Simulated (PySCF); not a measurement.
The aim was a calculation of C₂H₆Cl₂Sn, singlet, geometry from GFN2-xTB (such geometries of metal compounds can be far from the true shape) (all electrons, no relativity) with PySCF with M06/3-21G.

Input for PySCF:
```python
from pyscf import gto, scf, dft

mol = gto.Mole()
mol.atom = '''
C 
Sn 1 2.214493
C  2 2.214508 1 120.947068
Cl 2 2.331995 1 107.542402 3 -123.935924
Cl 2 2.332034 1 107.526101 4 -112.185844
H  1 1.083066 2 109.052227 3 -61.906125
H  1 1.084028 6 110.104869 2 118.330226
H  1 1.083070 6 110.455722 7 121.814524
H  3 1.084062 2 107.996358 1 -177.126509
H  3 1.083091 9 110.107498 2 118.952700
H  3 1.083116 10 110.457807 9 -121.817185
'''
mol.basis = '3-21g'
mol.verbose = 4
mol.build()

mf = dft.RKS(mol)
mf.xc = 'm06'
mf.grids.level = 0
mf.kernel()
```

Output, abridged:

```
PySCF version 2.14.0

[INPUT] verbose = 4
[INPUT] num. atoms = 11
[INPUT] num. electrons = 102
[INPUT] charge = 0
[INPUT] spin (= nelec alpha-beta = 2S) = 0
[INPUT] symmetry False subgroup None
[INPUT] Mole.unit = angstrom
[INPUT] Symbol           X                Y                Z      unit          X                Y                Z       unit  Magmom
[INPUT]  1 C      0.000000000000   0.000000000000   0.000000000000 AA    0.000000000000   0.000000000000   0.000000000000 Bohr   0.0
[INPUT]  2 Sn     2.214493000000   0.000000000000   0.000000000000 AA    4.184785274766   0.000000000000   0.000000000000 Bohr   0.0
[INPUT]  3 C      3.353294818488   0.000000000000   1.899256723108 AA    6.336808821866   0.000000000000   3.589075046913 Bohr   0.0
[INPUT]  4 Cl     2.917383156707   1.844790558363  -1.241327476294 AA    5.513055166595   3.486148912490  -2.345768961094 Bohr   0.0
[INPUT]  5 Cl     2.916762260974  -1.846236361007  -1.239601452703 AA    5.511881843708  -3.488881083517  -2.342507249221 Bohr   0.0
[INPUT]  6 H     -0.353545115858  -0.903117611114   0.482095832699 AA   -0.668103441649  -1.706644943276   0.911029089594 Bohr   0.0
[INPUT]  7 H     -0.334983780230   0.027861068644  -1.030595135163 AA   -0.633027600806   0.052649789275  -1.947542550766 Bohr   0.0
[INPUT]  8 H     -0.353934491686   0.875552048406   0.530263718377 AA   -0.668839255323   1.654553579289   1.002053201527 Bohr   0.0
[INPUT]  9 H      4.408669969118   0.051686193840   1.656971253788 AA    8.331178815228   0.097672750779   3.131221865937 Bohr   0.0
[INPUT] 10 H      3.139570276089  -0.914220922846   2.439264166101 AA    5.932927970633  -1.727627161526   4.609541219397 Bohr   0.0
[INPUT] 11 H      3.063388759246   0.862931774744   2.486149812527 AA    5.788965768046   1.630704718451   4.698142250315 Bohr   0.0

nuclear repulsion = 743.593837584806
number of shells = 49
number of NR pGTOs = 183
number of NR cGTOs = 87
basis = 3-21g
ecp = {}

******** <class 'pyscf.dft.rks.RKS'> ********
method = RKS
initial guess = minao
damping factor = 0
level_shift factor = 0
DIIS = <class 'pyscf.scf.diis.CDIIS'>
diis_start_cycle = 1
diis_space = 8
diis_damp = 0
SCF conv_tol = 1e-09
SCF conv_tol_grad = None
SCF max_cycles = 50
direct_scf = True
direct_scf_tol = 1e-13
XC library pyscf.dft.libxc version 7.1.2
    S. Lehtola, C. Steigemann, M. J. T. Oliveira, and M. A. L. Marques,  SoftwareX 7, 1–5 (2018)
XC functionals = m06
    Y. Zhao and D. G. Truhlar,  Theor. Chem. Acc. 120, 215 (2008)
    Y. Zhao and D. G. Truhlar,  Theor. Chem. Acc. 120, 215 (2008)
radial grids:
    Treutler-Ahlrichs [JCP 102, 346 (1995); DOI:10.1063/1.469408] (M4) radial grids

becke partition: Becke, JCP 88, 2547 (1988); DOI:10.1063/1.454033
pruning grids: <function nwchem_prune>
grids dens level: 0
symmetrized grids: False
atomic radii adjust function: <function treutler_atomic_radii_adjust>
small_rho_cutoff = 0
Set gradient conv threshold to 3.16228e-05
Initial guess from minao.
tot grids = 11976
init E= -6980.85256644094
  HOMO = -0.346279842984361  LUMO = -0.114594137979698  gap/eV = 6.30449
cycle= 1 E= -6994.1910893083  delta_E= -13.3  |g|= 0.508  |ddm|= 2.98
  HOMO = -0.268096380935442  LUMO = -0.0316183051714132  gap/eV = 6.43490
cycle= 2 E= -6994.16881338705  delta_E= 0.0223  |g|= 0.578  |ddm|= 1.32
  HOMO = -0.303128885189932  LUMO = -0.0386820420829663  gap/eV = 7.19597
cycle= 3 E= -6994.26744450241  delta_E= -0.0986  |g|= 0.0166  |ddm|= 0.736
  HOMO = -0.305269096833966  LUMO = -0.0421533310059714  gap/eV = 7.15974
cycle= 4 E= -6994.2675439436  delta_E= -9.94e-05  |g|= 0.00602  |ddm|= 0.0462
  HOMO = -0.304158008546183  LUMO = -0.040475586736763  gap/eV = 7.17516
cycle= 5 E= -6994.26755965158  delta_E= -1.57e-05  |g|= 0.00102  |ddm|= 0.0131
  HOMO = -0.304173840831648  LUMO = -0.0405229262180007  gap/eV = 7.17431
cycle= 6 E= -6994.2675598725  delta_E= -2.21e-07  |g|= 0.000794  |ddm|= 0.0024
  HOMO = -0.304163569608546  LUMO = -0.0405190709916212  gap/eV = 7.17413
cycle= 7 E= -6994.26756004432  delta_E= -1.72e-07  |g|= 4.46e-05  |ddm|= 0.000909
  HOMO = -0.304158279259481  LUMO = -0.0405108840367734  gap/eV = 7.17421
cycle= 8 E= -6994.26756004449  delta_E= -1.66e-10  |g|= 3.97e-05  |ddm|= 0.000106
  HOMO = -0.304158035018934  LUMO = -0.0405106460673916  gap/eV = 7.17421
cycle= 9 E= -6994.26756004499  delta_E= -4.98e-10  |g|= 3.48e-06  |ddm|= 4.6e-05
  HOMO = -0.304157686316799  LUMO = -0.040510532446896  gap/eV = 7.17420
Extra cycle  E= -6994.26756004502  delta_E= -3.18e-11  |g|= 4.08e-06  |ddm|= 9.01e-06
converged SCF energy = -6994.26756004502
```

### Question
Diagnose this run.

### Answer
grids.level = 0 is too coarse. The run ends without an error, but with the wrong result: -6994.26756 Eh against -6994.08360 Eh for the correct input (-115.4 kcal/mol). Signs: electrons on the grid 102.001 in place of 102.000. Mend: leave the default.
```diff
 mf.xc = 'm06'
-mf.grids.level = 0
 mf.kernel()
```
